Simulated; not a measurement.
Consider the formal exchange of groups at a Ge–N bond: `[CH3][GeH2]/[N]=C\O` + `O=CO` → `[CH3][GeH2][C](=O)O` + `N=CO`.

Isolated molecules relaxed with PBE0-D4/def2-TZVP; ΔE leaves out vibrations. CCSD(T)/CBS adds triple-zeta CCSD(T) − MP2 to the extrapolated MP2 energy (def2 sets, frozen cores). This one scheme is used for every species. DFT in def2-TZVPP. For Ge outer-core shells are correlated without core-valence functions, which leaves a few kJ/mol of doubt a bond. Scalar relativity is left out up to krypton. Each species was taken in one conformer, which may not be the lowest.

`[CH3][GeH2]/[N]=C\O`:

Z-matrix (Å, degrees):
```
C
Ge 1 1.941
H 1 1.091 2 110.7
H 1 1.090 2 109.2 3 120.2
H 1 1.090 2 110.0 3 -120.5
N 2 1.849 1 107.1 3 -175.5
H 2 1.560 1 110.1 3 62.3
H 2 1.537 1 112.5 3 -58.2
C 6 1.254 2 125.7 1 -125.6
O 9 1.349 6 129.9 2 -0.8
H 9 1.093 6 121.4 2 179.2
H 10 0.968 9 109.0 6 0.5
```

`O=CO`:

```xyz
5

O    -0.141   -1.060    0.801
C     0.045   -0.381   -0.164
O     0.013    0.953   -0.183
H     0.269   -0.762   -1.171
H    -0.186    1.249    0.718
```

`[CH3][GeH2][C](=O)O`:

```xyz
11

C    -0.853    0.564    1.351
Ge    0.739    0.558    0.232
C     0.569   -0.790   -1.237
O     1.488   -1.274   -1.837
O    -0.714   -1.098   -1.509
H    -1.734    0.760    0.740
H    -0.974   -0.404    1.839
H    -0.774    1.336    2.117
H     2.007    0.174    1.007
H     0.949    1.914   -0.462
H    -0.703   -1.738   -2.240
```

`N=CO`:

Z-matrix (Å, degrees):
```
C
O 1 1.336
N 1 1.258 2 122.1
H 1 1.092 2 110.5 3 -180.0
H 2 0.968 1 106.6 3 -0.0
H 3 1.014 1 111.3 2 180.0
```

Task: Is it downhill or uphill in electronic energy at CCSD(T)/CBS, and by how much? (Estimate.)

Result: The calculation gave: Uphill: ΔE = +0.16 eV.

Task: What do these levels give: B2PLYP, r2SCAN, HF/def2-TZVPP, SCS-MP2/def2-TZVPP, HF/CBS(def2), CCSD/CBS(def2)? (Estimate.)

Result: The calculation gave: B2PLYP 0.17, r2SCAN 0.14, HF/def2-TZVPP 0.23, SCS-MP2/def2-TZVPP 0.22, HF/CBS(def2) 0.23, CCSD/CBS(def2) 0.16 eV.

Largest T1 diagnostic among the species: 0.016.

Wall-clock times of runs on species here (5 to 12 atoms): PBE0-D4/def2-TZVPP single point (4 runs), 0.85 to 4 s each on 2 to 4 threads; PBE0-D4/def2-TZVP relaxation (4 runs), 8 to 45 s each on 2 to 4 threads; PBE0-D4/def2-TZVP vibrational analysis (2 runs), 23 to 51 s each on 2 threads; CCSD(T)/def2-TZVPP single point (4 runs), 8 s to 6.6 min each on 2 to 4 threads. They ran on various AMD EPYC and Arm Neoverse processors. The hosts were shared, and the program was a development build.
